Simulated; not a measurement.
Values are calculated unless marked as measured or tabulated.
Cd2+, configuration [Ar] 3d10 4s2 4p4 4d10 4f2 (not the ground configuration). Code: a radial shooting solver on a logarithmic mesh with Libxc functionals. Model: scalar-relativistic Kohn-Sham, MS2 meta-GGA, spin-polarised, spherical densities, finite nucleus; open shells are filled with parallel spins first (spin-orbit coupling, left out, can overturn this in heavy ions); meta-GGA in the generalised Kohn-Sham scheme; Fermi nuclear charge, rms radius 4.6087 fm.

Unscreened Slater integrals over Kohn-Sham orbitals (hartree). They are taken over the spin-up orbitals. Empty in this configuration: 5s.

integral,value
"F0(4f,4f)",0.21319
"F2(4f,4f)",0.10470
"F4(4f,4f)",0.066984
"F6(4f,4f)",0.048670
"F0(4f,4d)",0.28736
"F2(4f,4d)",0.058064
"F4(4f,4d)",0.026452
"G1(4f,4d)",0.043311
"G3(4f,4d)",0.024889
"G5(4f,4d)",0.017015
"F0(4f,4p)",0.29024
"F2(4f,4p)",0.046716
"G2(4f,4p)",0.021321
"G4(4f,4p)",0.013974
"F0(4f,4s)",0.29109
"G3(4f,4s)",0.014468
"F0(4f,5s)",0.26605
"G3(4f,5s)",0.063068
"F0(4d,4d)",0.79782
"F2(4d,4d)",0.40430
"F4(4d,4d)",0.26733
"F0(4d,4p)",0.86796
"F2(4d,4p)",0.43916
"G1(4d,4p)",0.55632
"G3(4d,4p)",0.34356
"F0(4d,4s)",0.89329
"G2(4d,4s)",0.41836
"F0(4d,5s)",0.49182
"G2(4d,5s)",0.069946
"F0(4p,4p)",0.96033
"F2(4p,4p)",0.50709
"F0(4p,4s)",0.99513
"G1(4p,4s)",0.67937
"F0(4p,5s)",0.50470
"G1(4p,5s)",0.035615
"F0(4s,4s)",1.0347
"F0(4s,5s)",0.50900
"G0(4s,5s)",0.024009
"F0(5s,5s)",0.40590

Derived for the open shells (J is the average intra-shell exchange parameter used in DFT+U). 4p: J = F2/5 = 0.1014 hartree. 4f: F4/F2 = 0.640, F6/F2 = 0.465, J = (286 F2 + 195 F4 + 250 F6)/6435 = 0.008574 hartree.

Run time: the run behind this took 0.2 s of wall time on one thread of AMD EPYC 7R43. The host was shared, so the time is rough.
